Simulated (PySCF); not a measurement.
Löwdin shares of the frontier orbitals

Compound: (H2Al-mu-TeMe)2, C₂H₁₀Al₂Te₂.
Z-matrix (Å and degrees, PBE0-D3(BJ)/def2-SVP geometry), rows numbered from 1:
```
Al
H   1  1.5887
H   1  1.5969  2  126.84
Te  1  2.7052  2  107.73  3   126.39
C   4  2.1702  1   94.62  2  -166.79
Al  4  2.7027  1   78.48  2    99.47
H   6  1.5964  4  105.76  1   122.70
H   6  1.5891  4  107.59  1   -99.15
Te  6  2.7029  4  100.08  1    12.97
C   9  2.1700  1   94.53  2   166.62
H   5  1.0969  4  108.88  1    20.38
H   5  1.0966  4  107.47  1   139.85
H   5  1.0971  4  108.84  1  -100.75
H  10  1.0969  9  108.82  1   -22.73
H  10  1.0969  9  108.91  1    98.40
H  10  1.0966  9  107.48  1  -142.18
```

Computed, not measured: PySCF, TDDFT PBE0/def2-SVPD, vertical, gas phase, core orbitals frozen in the response, def2 core potentials past Kr. Spin–orbit coupling is left out.

Kohn–Sham orbitals with the atoms that hold most of them (Löwdin shares over 4%, at most four atoms):

```tsv
orbital	ε (eV)	atoms
HOMO-3	-8.29	Al1 15%, Al6 15%, H2 12%, H8 12%
HOMO-2	-7.84	Te9 32%, Te4 32%, Al6 11%, Al1 11%
HOMO-1	-7.08	Te4 39%, Te9 39%, Al1 5%, Al6 5%
HOMO	-7.06	Te4 26%, Te9 26%, Al6 12%, Al1 12%
LUMO	-1.16	Te9 24%, Te4 24%, C10 11%, C5 10%
LUMO+1	-0.86	Te4 25%, Te9 25%, C5 10%, C10 10%
LUMO+2	-0.69	Te9 24%, Te4 24%, Al1 16%, Al6 16%
```

The HOMO–LUMO gap is 5.89 eV. Where does the response calculation put the lowest singlet, and from which orbitals?

S1 is at 4.80 eV (f = 0.010), 1.09 eV below the gap, made of HOMO-1→LUMO (96%). 

Next come S2 at 4.82 eV (f 0.0023), HOMO→LUMO (95%); S3 at 5.03 eV (f 0.0000), HOMO→LUMO+1 (77%), HOMO-2→LUMO (14%); S4 at 5.09 eV (f 0.0040), HOMO-1→LUMO+1 (92%); S5 at 5.35 eV (f 0.0000), HOMO-1→LUMO+2 (90%).

Orbitals of the list HOMO-3 to LUMO+2 that lie within 0.01 eV of each other are written together with a slash and their weights summed (≥ marks a lower bound); for degenerate orbitals outside that list single weights are arbitrary.

On Arm Neoverse N1, one thread, shared host with 64 logical CPUs at a one-minute load of 40, this took 6.7 min of wall time (with the writing of density and orbital grids) and 1.2 GiB of memory at its peak.

One conformer stands for the species.
